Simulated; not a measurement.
Consider the substitution at a C–N bond: `C=C(N)S[SiH3]` + H–F → `C=C(F)S[SiH3]` + NH₃.

Program: an electronic-structure code. Geometries: PBE0-D4/def2-TZVP. ΔE: electronic, gas phase. CCSD(T)/CBS adds triple-zeta CCSD(T) − MP2 to the extrapolated MP2 energy (def2 sets, frozen cores). This one scheme is used for every species. Functionals use def2-TZVPP. Each species was taken in one conformer, which may not be the lowest.

```tsv
level	ΔE (kJ/mol)	difference from CCSD(T)/CBS
PBE-D4	33.8	-6.3
r2SCAN-D4	29.4	-10.7
PBE0-D4	38.2	-1.9
B2PLYP	30.4	-9.7
PBE	27.9	-12.2
PBE0	33.1	-7.0
SCS-MP2/def2-TZVPP	39.3	-0.8
CCSD/def2-TZVPP	34.7	-5.4
CCSD(T)/def2-TZVPP	36.6	-3.5
HF/def2-QZVPP	21.3	-18.8
CCSD(T)/CBS	40.1	0
```

Largest T1 diagnostic among the species: 0.013.

The D4 term adds +9.4 kJ/mol with B3LYP and +5.0 kJ/mol with PBE0; it sums over pairs of atoms, weighted by their polarisabilities, and B3LYP, whose exchange is more repulsive, gets the larger term. From PBE to PBE0 (25 % exact exchange), in def2-TZVPP and without D4, ΔE moves by +5.2 kJ/mol. In def2-TZVPP, CCSD(T) changes the Hartree–Fock value by +15.1 kJ/mol (the triples alone add +1.9 kJ/mol) and MP2 changes it by +26.6 kJ/mol.

B3LYP here is the variant with VWN-RPA as its local correlation; programs differ in this.

CCSD(T)/CBS has its own doubt, a few kJ/mol and more with outer-core shells, so smaller differences from it don't rank the levels.

Wall-clock times of runs on species here (2 to 12 atoms): PBE0-D4/def2-TZVPP single point (4 runs), 0.15 to 3.1 s each; CCSD(T)/def2-TZVPP single point (4 runs), 0.25 s to 2.2 min each. They ran on 2 to 4 threads of various AMD EPYC and Arm Neoverse processors (where recorded). Some hosts were shared with other jobs. The program was a development build.
